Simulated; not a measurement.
Series NiX2(CO)2: PBE0-D4/def2-SVP single points on relaxed structures, gas phase. HOMO and LUMO are taken over both spins. Binding counts from free atoms in the multiplicity of their measured ground term, without zero-point energy. Singlets are spin-restricted. Names give formal oxidation states. A dash marks a value that wasn't run or was left out as unsound. The structures are stationary points that may keep the symmetry of their start. Remarks come from the PBE and PBE0 runs and from stability tests at other levels; not every state was tested.

```csv
species,atoms,state,geometry,HOMO (eV),LUMO (eV),gap (eV),binding per atom (eV),point group (within 0.1 Å),remarks
NiCl2(CO)2 (NiC2Cl2O2),7,triplet,B3LYP-D4/def2-SVP,-7.67,-3.76,3.91,–,C2,singlet lower at PBE0
trans-NiH2(CO)2 (C2H2NiO2),7,singlet,PBE-D4/def2-SVP,-7.80,-2.55,5.25,4.36,D2h,–
cis-Ni(CN)2(CO)2 (NiC4N2O2),9,singlet,PBE0-D4/def2-SVP,-8.97,-3.73,5.24,5.45,C2v,–
trans-NiMe2(CO)2 (C4H6NiO2),13,singlet,PBE0-D4/def2-SVP,-6.98,-2.08,4.90,4.35,–,–
```

The gap (eV) runs from 3.91 (NiCl2(CO)2) to 5.25 (trans-NiH2(CO)2).

Cost: 12 of the runs behind this (inputs of 7 to 13 atoms) took 2.7 to 31 s of wall time each (median 9.8 s), on 2 to 4 threads of various Arm Neoverse and Intel Xeon processors. The hosts were shared, so the times are rough. The program was a development build.
